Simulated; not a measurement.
All-electron atom: the mendelevium ion Md76+ in [Ar] 3d7. Method: scalar-relativistic Kohn-Sham, PBE, spin-polarised, spherical densities, finite nucleus; open shells are filled with parallel spins first (spin-orbit coupling, left out, can overturn this in heavy ions); Fermi nuclear charge, rms radius 5.89 fm (estimated from 0.836 A^(1/3) + 0.57 fm); computed with a radial shooting solver on a logarithmic mesh with Libxc functionals.

Unscreened Slater integrals over Kohn-Sham orbitals (hartree). They are taken over the spin-up orbitals.

integral,value
"F0(3d,3d)",7.7330
"F2(3d,3d)",3.9888
"F4(3d,3d)",2.5785
"F0(3d,3p)",7.2371
"F2(3d,3p)",3.4743
"G1(3d,3p)",3.7411
"G3(3d,3p)",2.4971
"F0(3d,3s)",7.3964
"G2(3d,3s)",3.1530
"F0(3p,3p)",6.9629
"F2(3p,3p)",3.4560
"F0(3p,3s)",7.0797
"G1(3p,3s)",4.6088
"F0(3s,3s)",7.2197

Derived for the open shells (J is the average intra-shell exchange parameter used in DFT+U). 3d: Racah B = F2/49 - 5 F4/441 = 0.05217 hartree, C = 35 F4/441 = 0.2046 hartree, C/B = 3.92, F4/F2 = 0.646, J = (F2 + F4)/14 = 0.4691 hartree.

The calculation behind this took 0.2 s of wall time on one thread (processor not recorded).
